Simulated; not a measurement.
Reactions of `F[SiH](F)Br`.

Isolated molecules relaxed with PBE0-D4/def2-TZVP; ΔE leaves out vibrations. CCSD(T)/CBS adds triple-zeta CCSD(T) − MP2 to the extrapolated MP2 energy (def2 sets, frozen cores). This one scheme is used for every species, atoms too. DFT in def2-TZVPP. No spin–orbit coupling; open shells (•) take unrestricted orbitals. Spin–orbit coupling would lower the free atoms: a little for F, Si; clearly for Br. For Br, Ge outer-core shells are correlated without core-valence functions, so the limit isn't a true one: a few kJ/mol of doubt a bond, and 10 to 20 or more in all where bonds break to atoms. Scalar relativity is left out up to krypton. Each species was taken in one conformer, which may not be the lowest.

```json
{"reaction": "`F[SiH](F)Br` + `CCCCC(C)C` → `CC(C)[SiH](F)F` + `CCCCBr`", "CCSD(T)/CBS(def2) (kcal/mol)": "25.9"}
{"reaction": "`F[SiH](F)Br` + `CCNC` → `CN[SiH](F)Br` + `CCF`", "CCSD(T)/CBS(def2) (kcal/mol)": "21.9"}
{"reaction": "`F[SiH](F)Br` + `C=CB(C)BCl` → `C=C[SiH](F)Br` + `CB(F)BCl`", "CCSD(T)/CBS(def2) (kcal/mol)": "5.2"}
{"reaction": "`F[SiH](F)Br` → F₂ + `[SiH]Br`", "CCSD(T)/CBS(def2) (kcal/mol)": "245.5"}
{"reaction": "`F[SiH](F)Br` → Br• + 2 F• + H• + Si•", "CCSD(T)/CBS(def2) (kcal/mol)": "?"}
{"reaction": "`F[SiH](F)Br` + `C=C` → `C=C[SiH](F)Br` + H–F", "CCSD(T)/CBS(def2) (kcal/mol)": "?"}
{"reaction": "`F[SiH](F)Br` + `[NH2][Ge]([F])([F])[F]` → `N[SiH](F)F` + `[F][Ge]([F])([F])[Br]`", "CCSD(T)/CBS(def2) (kcal/mol)": "?"}
{"reaction": "`F[SiH](F)Br` + `N[SiH](Cl)N[SiH3]` → `F[SiH](Br)N[SiH3]` + `N[SiH](F)Cl`", "CCSD(T)/CBS(def2) (kcal/mol)": "-1.1"}
{"reaction": "`F[SiH](F)Br` + `FC(F)=CCl` → `F[Si](F)(F)Br` + `F/C=C/Cl`", "CCSD(T)/CBS(def2) (kcal/mol)": "-51.9"}
{"reaction": "`F[SiH](F)Br` + `O=CO` → `O=CO[SiH](F)Br` + H–F", "CCSD(T)/CBS(def2) (kcal/mol)": "13.1"}
```

(1) Fill in the missing values. (Best estimate.)

Largest T1 diagnostic: 0.016, for `O=CO`.

Answers

(1) The calculation gave: `F[SiH](F)Br` → Br• + 2 F• + H• + Si•: +451.4 kcal/mol; `F[SiH](F)Br` + `C=C` → `C=C[SiH](F)Br` + H–F: +32.3 kcal/mol; `F[SiH](F)Br` + `[NH2][Ge]([F])([F])[F]` → `N[SiH](F)F` + `[F][Ge]([F])([F])[Br]`: -4.5 kcal/mol.

Wall-clock times of runs on species here (2 to 23 atoms): PBE0-D4/def2-TZVPP single point (25 runs), 0.15 to 12 s each on 2 to 4 threads, plus one NVIDIA H100 GPU for 3 of the runs; PBE0-D4/def2-TZVP vibrational analysis (19 runs), 1.2 s to 3.1 min each on 2 to 4 threads, plus one NVIDIA H100 GPU for 3 of the runs. They ran on various AMD EPYC, Arm Neoverse and Intel Xeon processors (where recorded). Some hosts and some GPUs were shared with other jobs. The program was a development build.
